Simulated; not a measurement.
The numbers below are computed, except where a source is named.
All-electron atom: Mn+ in [Ar] 3d5 4s1. Level of theory: non-relativistic Kohn-Sham, PBEsol, spin-polarised, spherical densities, point nucleus; open shells are filled with parallel spins first (a radial shooting solver on a logarithmic mesh with Libxc functionals).

Unscreened Slater integrals over Kohn-Sham orbitals (hartree). They are taken over the spin-up orbitals. Empty in this configuration: 4p.

integral      value
F0(4s,4s)   0.32728
F0(4s,3d)   0.40933
G2(4s,3d)  0.055278
F0(4s,3p)   0.42058
G1(4s,3p)  0.026387
F0(4s,3s)   0.42243
G0(4s,3s)  0.018848
F0(4s,4p)   0.29030
G1(4s,4p)   0.18821
F0(3d,3d)   0.80318
F2(3d,3d)   0.36495
F4(3d,3d)   0.22579
F0(3d,3p)   0.88703
F2(3d,3p)   0.41360
G1(3d,3p)   0.51344
G3(3d,3p)   0.30918
F0(3d,3s)   0.90652
G2(3d,3s)   0.38734
F0(3d,4p)   0.33999
F2(3d,4p)  0.077129
G1(3d,4p)  0.036005
G3(3d,4p)  0.028990
F0(3p,3p)   0.99643
F2(3p,3p)   0.49789
F0(3p,3s)    1.0205
G1(3p,3s)   0.67607
F0(3p,4p)   0.34684
F2(3p,4p)  0.059334
G0(3p,4p)  0.014697
G2(3p,4p)  0.016726
F0(3s,3s)    1.0469
F0(3s,4p)   0.34799
G1(3s,4p)  0.016913
F0(4p,4p)   0.26447
F2(4p,4p)   0.13886

Derived for the open shells (J is the average intra-shell exchange parameter used in DFT+U). 3d: Racah B = F2/49 - 5 F4/441 = 0.004888 hartree, C = 35 F4/441 = 0.01792 hartree, C/B = 3.67, F4/F2 = 0.619, J = (F2 + F4)/14 = 0.04220 hartree.

Cost: the calculation behind this took 0.14 s of wall time on one thread of Arm Neoverse V2. The host was shared with other jobs, which can slow a run.
